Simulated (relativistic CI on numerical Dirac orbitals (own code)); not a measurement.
What each ingredient does to the levels of Lv¹¹¹⁺

Base calculation: Dirac-Coulomb-Breit CI, orbitals from a KLI potential per configuration, model QED, unscaled Slater integrals.

CI space (outside the closed core 1s2): 2s2.2p, 2s.2p2, 2p3, 2s2.3s, 2s2.3p, 2s2.3d, 2p2.3s, 2s.2p.3s, 2p2.3p, 2s2.4s, 2p2.3d, 2s2.4p, 2s.2p.3p, 2s2.4d, 2s2.4f, 2s.2p.3d. Levels of other configurations are missing.

Variants: (1) only the first 3 configurations; (2) one mean potential for all configurations. Shifts of the energy above 2s2.2p 2P°_1/2, in eV, for the lowest level and the first level of each name with at least 55 % of one term (blank where a level changes its place among those of its configuration and J or its character, or is not in the variant):

| Level | Base | Δ(1) | Δ(2) |
| --- | --- | --- | --- |
| 2s2.2p 2P°_1/2 | 0.0 | 0.0 | 0.0 |
| 2s2.2p 2P°_3/2 | 14043.8 | -2.2 | +0.4 |
| 2s.2p2 4P_3/2 | 14297.4 | -1.9 | +0.6 |
| 2s.2p2 2D_5/2 | 14326.4 | -1.8 | +0.6 |
| 2s.2p2 2D_3/2 | 14493.8 | -1.1 | +0.6 |
| 2s.2p2 2P_1/2 | 14501.4 | -1.2 | +0.6 |
| 2s.2p2 4P_5/2 | 28391.3 | -2.9 | +0.6 |
| 2s.2p2 2S_1/2 | 28612.4 | -2.7 | +0.6 |
| 2s.2p2 2P_3/2 | 28616.5 | -2.3 | +0.6 |
| 2p3 4S°_3/2 | 28889.9 | -2.3 | +1.5 |
| 2p3 2D°_5/2 | 28897.3 | -2.2 | +1.5 |
| 2p3 2P°_1/2 | 29026.1 | -2.0 | +1.5 |
| 2s2.3s 2S_1/2 | 34630.7 |  | -2.6 |
| 2s2.3p 2P°_1/2 | 34759.6 |  | -1.9 |
| 2s.2p.3s 4P°_1/2 | 34868.8 |  | -3.8 |
| 2s.2p.3s 4P°_3/2 | 34893.0 |  | -3.6 |
| 2s.2p.3p 4D_1/2 | 34963.3 |  | -3.2 |
| 2s.2p.3s 2P°_1/2 | 34995.2 |  | -3.5 |
| 2s2.3p 2P°_3/2 | 38914.8 |  | -1.7 |
| 2s2.3d 2D_3/2 | 38997.6 |  | -2.9 |
| 2s.2p.3d 4F°_3/2 | 39220.0 |  | -5.0 |
| 2s2.3d 2D_5/2 | 39809.2 |  | -2.7 |

At this charge energies of transitions that change n are usually good to better than 1 %, and those within a shell (Δn = 0) to a few per cent.

Ionisation energy from the two ground configurations alone: base 59187.5 eV.

LS names give the leading component of a level, which can be under half, so a name can repeat, a term be missing and a line seem to break the LS rules.

Cost: 3 timed runs behind this took 0.04 to 0.42 s of wall time each, on one thread (processor not recorded).
